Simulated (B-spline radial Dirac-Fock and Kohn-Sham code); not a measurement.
## Binding energies of Hs at several levels of theory

System: the free hassium atom, 1s2 2s2 2p6 3s2 3p6 3d10 4s2 4p6 4d10 4f14 5s2 5p6 5d10 5f14 6s2 6p6 6d7 7s1 (an excited configuration).

The density-functional columns are spherical, spin-unpolarised Dirac-Kohn-Sham results without Breit or QED terms: −ε is minus the orbital energy of the initial state and ΔSCF the difference of two total energies. The reference in the last column comes from Dirac-Fock energy differences between relaxed states, corrected for Breit and QED terms. All numbers are from an atomic code on a B-spline grid, in eV; a selection of levels is shown. For the 1s level of heavy atoms much of the gap between ΔSCF and the reference is the Breit and QED part, -1318.5 eV here; for other levels the error of the functional can be larger.

```
     level    LDA −ε  LDA ΔSCF  Dirac-Fock
    K (1s)  173349.2  174379.8    173034.6
   L1 (2s)   34598.0   34799.5     34768.5
L2 (2p1/2)   33659.1   33934.0     33710.8
L3 (2p3/2)   24836.7   25020.1     24993.3
   M1 (3s)    9165.5    9224.0      9299.7
M2 (3p1/2)    8709.8    8774.9      8808.2
M3 (3p3/2)    6595.0    6645.5      6703.7
M4 (3d3/2)    5876.0    5938.3      5957.6
M5 (3d5/2)    5497.8    5555.9      5585.0
   N1 (4s)    2554.6    2578.3      2636.7
N2 (4p1/2)    2334.5    2358.7      2402.2
N3 (4p3/2)    1740.9    1761.0      1807.3
N4 (4d3/2)    1395.5    1416.4      1445.3
N5 (4d5/2)    1295.9    1315.9      1345.4
N6 (4f5/2)     841.2     863.1       868.3
N7 (4f7/2)     812.4     833.8       840.1
   O1 (5s)     632.1     643.2       666.4
O2 (5p1/2)     535.8     546.8       563.5
O3 (5p3/2)     370.4     379.9       401.4
O5 (5d5/2)     205.8     214.6       226.3
O6 (5f5/2)     43.62     51.22       49.16
O7 (5f7/2)     39.12     46.58       44.75
P2 (6p1/2)     70.41     76.39       77.59
P3 (6p3/2)     39.95     45.23       46.47
 P4,5 (6d)      4.75      8.94        6.81
   Q1 (7s)      7.54     11.06        9.13
```

Values without a named source are computed, but for edge energies of neutral atoms, which are taken from tables.
